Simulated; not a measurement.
Reactions of `[SiH3][SiH2][SiH]1[CH2][AlH]1`.

Calculated with an electronic-structure code (gas phase, PBE0-D4/def2-TZVP geometries, no zero-point term in ΔE). CCSD(T)/CBS is the MP2 limit (def2-TZVPP, def2-QZVPP) plus CCSD(T) − MP2 in def2-TZVPP, frozen cores. This one scheme is used for every species. DFT in def2-TZVPP. B3LYP here is the variant with VWN-RPA as its local correlation; programs differ in this. Elements past krypton have def2 core potentials. For Sn outer-core shells are correlated without core-valence functions, which leaves a few kJ/mol of doubt a bond. Each species was taken in one conformer, which may not be the lowest.

```tsv
reaction	ωB97M-V (eV)	r2SCAN-D4 (eV)	B3LYP-D4 (eV)	HF/CBS(def2) (eV)
`[SiH3][SiH2][SiH]1[CH2][AlH]1` + H₂O → `O[SiH2][SiH3]` + `[CH2]1[AlH][SiH2]1`	-0.61	-0.51	-0.57	-0.91
`[SiH3][SiH2][SiH]1[CH2][AlH]1` + `N[SiH2]F` → `F[SiH2]N[SiH2][SiH3]` + `[CH2]1[AlH][SiH2]1`	-0.29	-0.17	-0.26	-0.48
`[SiH3][SiH2][SiH]1[CH2][AlH]1` + `CSS` → `CSS[SiH2][SiH3]` + `[CH2]1[AlH][SiH2]1`	-0.42	-0.34	-0.40	-0.44
`[SiH3][SiH2][SiH]1[CH2][AlH]1` + `OBF` → `OB(F)[SiH2][SiH3]` + `[CH2]1[AlH][SiH2]1`	0.39	0.44	0.42	0.36
`[SiH3][SiH2][SiH]1[CH2][AlH]1` + dimethylamine → `CN(C)[SiH3]` + `[SiH3][SiH]1[CH2][AlH]1`	-0.40	-0.29	-0.37	-0.49
`[SiH3][SiH2][SiH]1[CH2][AlH]1` + `O[SiH2][SiH3]` → `[SiH3]O[SiH2][SiH3]` + `[SiH3][SiH]1[CH2][AlH]1`	-1.02	-0.91	-1.02	-1.33
`[SiH3][SiH2][SiH]1[CH2][AlH]1` + `C=C[SiH2]O` → `C=C([SiH3])[SiH2]O` + `[SiH3][SiH]1[CH2][AlH]1`	0.01	0.09	0.05	-0.01
`[SiH3][SiH2][SiH]1[CH2][AlH]1` + `[SH][SnH3]` → `[SiH3][S][SnH3]` + `[SiH3][SiH]1[CH2][AlH]1`	-0.59	-0.53	-0.54	-0.65
`[SiH3][SiH2][SiH]1[CH2][AlH]1` + `OBN[SiH3]` → `OBN([SiH3])[SiH3]` + `[SiH3][SiH]1[CH2][AlH]1`	-0.44	-0.32	-0.38	-0.52
`[SiH3][SiH2][SiH]1[CH2][AlH]1` + `BO` → `BO[SiH3]` + `[SiH3][SiH]1[CH2][AlH]1`	-0.77	-0.66	-0.74	-1.08
```

(1) Give the CCSD(T)/CBS values in the same order. (An estimate is asked.)

Largest T1 diagnostic: 0.014, for `[SiH3][SiH2][SiH]1[CH2][AlH]1`.

## Answers

(1) The calculation gave: -0.51, -0.24, -0.39, 0.45, -0.35, -0.99, 0.05, -0.58, -0.41, -0.74 eV.

Wall-clock times of runs on species here (3 to 14 atoms): PBE0-D4/def2-TZVPP single point (22 runs), 0.2 to 6.5 s each; B97M-V/def2-TZVPP single point (16 runs), 0.55 to 19 s each; PBE0-D4/def2-TZVP relaxation (22 runs), 0.8 s to 3.1 min each; PBE0-D4/def2-TZVP vibrational analysis (16 runs), 0.8 s to 4 min each. They ran on 2 to 4 threads of various AMD EPYC, Arm Neoverse and Intel Xeon processors (where recorded). Some hosts were shared, so the times are rough. The program was a development build.
